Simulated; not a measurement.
No0.5-, configuration [Rn] 5f12.5 7s2 7p2 (fractional occupations, a model configuration).

All-electron calculation, scalar-relativistic Kohn-Sham, r2SCAN, spin-unpolarised, spherical densities, finite nucleus; meta-GGA in the generalised Kohn-Sham scheme; Fermi nuclear charge, rms radius 5.9 fm (estimated from 0.836 A^(1/3) + 0.57 fm). Program: a radial shooting solver on a logarithmic mesh with Libxc functionals.

Energy parts (hartree):
| part | energy |
|---|---|
| total | -36545.5384 |
| kinetic | 45166.7439 |
| electron-nucleus | -94511.7286 |
| Hartree | 13370.3751 |
| exchange-correlation | -570.9288 |

Orbitals (lengths in bohr, moments of r in powers of bohr; r(max) is where P^2 peaks):
orbital,occ.,eigenvalue (hartree),<r^4>,<r>,r(max),<1/r>
1s,2,-5516.315,1.106e-07,0.01161,0.006631,149.8
2s,2,-1076.559,0.00001432,0.04869,0.04083,35.42
2p,6,-856.9395,0.00001475,0.04691,0.03612,27.63
3s,2,-281.3064,0.0005031,0.1260,0.1165,12.90
3p,6,-221.5739,0.0006589,0.1328,0.1220,10.76
3d,10,-177.7398,0.0005190,0.1217,0.1005,9.830
4s,2,-76.32973,0.009654,0.2701,0.2584,5.650
4p,6,-56.86002,0.01425,0.2955,0.2812,4.822
4d,10,-40.06848,0.01749,0.3054,0.2838,4.341
4f,14,-23.33493,0.01741,0.2946,0.2425,3.995
5s,2,-17.98564,0.1560,0.5473,0.5249,2.613
5p,6,-11.74171,0.2666,0.6216,0.5888,2.211
5d,10,-5.91689,0.5030,0.7144,0.6537,1.867
5f,12.5,-0.58753,2.933,0.9949,0.7765,1.332
6s,2,-2.72559,3.610,1.191,1.093,1.120
6p,6,-1.23882,9.667,1.499,1.326,0.8636
7s,2,-0.19844,264.8,3.370,2.849,0.3730
7p,2,-0.02082,1725,5.177,4.131,0.2413

The highest occupied level is 7p at -0.567 eV. The electron density at the nucleus is 1.636e+07 e/bohr^3 (large components only).

The calculation behind this took 0.16 s of wall time on one thread (processor not recorded).
